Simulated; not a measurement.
```yaml
crystal:
  periodic: [false, false, false]
  atoms:
    - {symbol: Al, position_ang: [-0.505301, -0.599154, 1.725890]}
    - {symbol: C, position_ang: [1.445930, -0.563000, -0.572196]}
    - {symbol: P, position_ang: [-0.552138, 1.455832, -0.510180]}
    - {symbol: C, position_ang: [-1.730369, 0.611484, 0.473599]}
    - {symbol: C, position_ang: [0.549115, 0.333209, -1.448958]}
    - {symbol: C, position_ang: [0.669085, -1.513671, 0.350366]}
    - {symbol: H, position_ang: [-1.501405, -1.548408, 2.575787]}
    - {symbol: H, position_ang: [0.354269, 0.533667, 2.535730]}
    - {symbol: H, position_ang: [2.117694, -1.101349, -1.281942]}
    - {symbol: H, position_ang: [2.115482, 0.093900, 0.027649]}
    - {symbol: H, position_ang: [-0.995008, 2.415432, -1.490149]}
    - {symbol: H, position_ang: [0.276039, 2.257048, 0.326259]}
    - {symbol: H, position_ang: [-2.372673, -0.019965, -0.173239]}
    - {symbol: H, position_ang: [-2.341710, 1.324675, 1.061467]}
    - {symbol: H, position_ang: [-0.130948, -0.280843, -2.080906]}
    - {symbol: H, position_ang: [1.137039, 0.977821, -2.136627]}
    - {symbol: H, position_ang: [0.065160, -2.217834, -0.269541]}
    - {symbol: H, position_ang: [1.399739, -2.158863, 0.886991]}
basis:
  gaussian: {orbitals: 6-31G}
total_charge: -1
magnetization: {spin_polarized: true, initial_magnetization: 1}
hamiltonian: {xc: {name: HF}}
correlation: {method: mp2}
scf: {omitted_lower_state_checks: [starts]}
output: {forces: true}
```

```sh
$ dft run in.yaml --threads 4 --pin off --events-out ev --progress --plain --max-ram 4787MiB
```

It prints (some lines left out):

```
Functional definition: HF
1170 factors; integrals over basis functions are off by at most 2.0e-4 eV
mean field evaluation 1: about -20152.3738 eV, gradient 2.3e1 eV
mean field evaluation 2: about -20152.3741 eV, gradient 2.3e1 eV
mean field evaluation 4: about -20156.5956 eV, gradient 2.4e0 eV
mean field evaluation 8: about -20156.8312 eV, gradient 5.9e-1 eV
mean field evaluation 16: about -20156.9729 eV, gradient 1.5e-2 eV
mean field -20156.97286808 eV, -740.7550900151 hartree, gradient 2.6e-6 eV, S^2 0.756471; 0 other end points of the search recorded, 0 dependent functions left out
14 core orbitals not correlated: weight in the atoms' cores, before any rotation towards them, 1.000 or more for the frozen orbitals, at most 0.000 for the correlated occupied ones
reference -20156.97286808 eV, -740.7550900151 hartree; 19, 18 occupied and 53, 54 virtual orbitals, 1170 factors
second order -13.26377062 eV of doubles, -0.00000000 eV of singles
Total energy: -20170.23663870 eV, -741.2425245949 hartree
Atom 0 at    -0.505301    -0.599154     1.725890 Å, force    -0.846135     0.486575    -0.419874 eV/Å
Atom 1 at     1.445930    -0.563000    -0.572196 Å, force     0.572933     0.142340    -0.431427 eV/Å
Atom 2 at    -0.552138     1.455832    -0.510180 Å, force     0.348281     5.006004     0.856744 eV/Å
Atom 3 at    -1.730369     0.611484     0.473599 Å, force    -1.412332    -2.663846     2.111792 eV/Å
Atom 4 at     0.549115     0.333209    -1.448958 Å, force    -0.023352    -1.400739    -1.434665 eV/Å
Atom 5 at     0.669085    -1.513671     0.350366 Å, force     0.130023    -0.858379     0.104146 eV/Å
Atom 6 at    -1.501405    -1.548408     2.575787 Å, force     0.029698    -0.555325     0.557869 eV/Å
Atom 7 at     0.354269     0.533667     2.535730 Å, force     0.195820     0.123571     0.387125 eV/Å
Atom 8 at     2.117694    -1.101349    -1.281942 Å, force    -0.098375    -0.014490     0.192087 eV/Å
Atom 9 at     2.115482     0.093900     0.027649 Å, force    -0.217589    -0.045291    -0.046652 eV/Å
Atom 10 at    -0.995008     2.415432    -1.490149 Å, force     0.881142     0.424872    -1.521460 eV/Å
Atom 11 at     0.276039     2.257048     0.326259 Å, force    -0.016108    -0.039273    -0.047922 eV/Å
Atom 12 at    -2.372673    -0.019965    -0.173239 Å, force    -0.048561    -0.039108     0.254927 eV/Å
Atom 13 at    -2.341710     1.324675     1.061467 Å, force     0.358735    -0.437877    -0.651076 eV/Å
Atom 14 at    -0.130948    -0.280843    -2.080906 Å, force     0.299671    -0.298611    -0.130899 eV/Å
Atom 15 at     1.137039     0.977821    -2.136627 Å, force    -0.201779    -0.068722     0.255700 eV/Å
Atom 16 at     0.065160    -2.217834    -0.269541 Å, force     0.074916     0.182502     0.041865 eV/Å
Atom 17 at     1.399739    -2.158863     0.886991 Å, force    -0.026987     0.055798    -0.078280 eV/Å
Dipole moment:     0.311113     0.142197    -1.128633 e Å
Checks for a lower state left out: starts
```

Hardware: 4 threads of Arm Neoverse V2 on a shared host. Wall time 3.2 s.

Correlated methods freeze 14 core orbitals. The highest occupied level of an anion often lies above zero with these methods, and sets without diffuse functions describe the outer electron poorly.

The dipole of an ion depends on the origin.
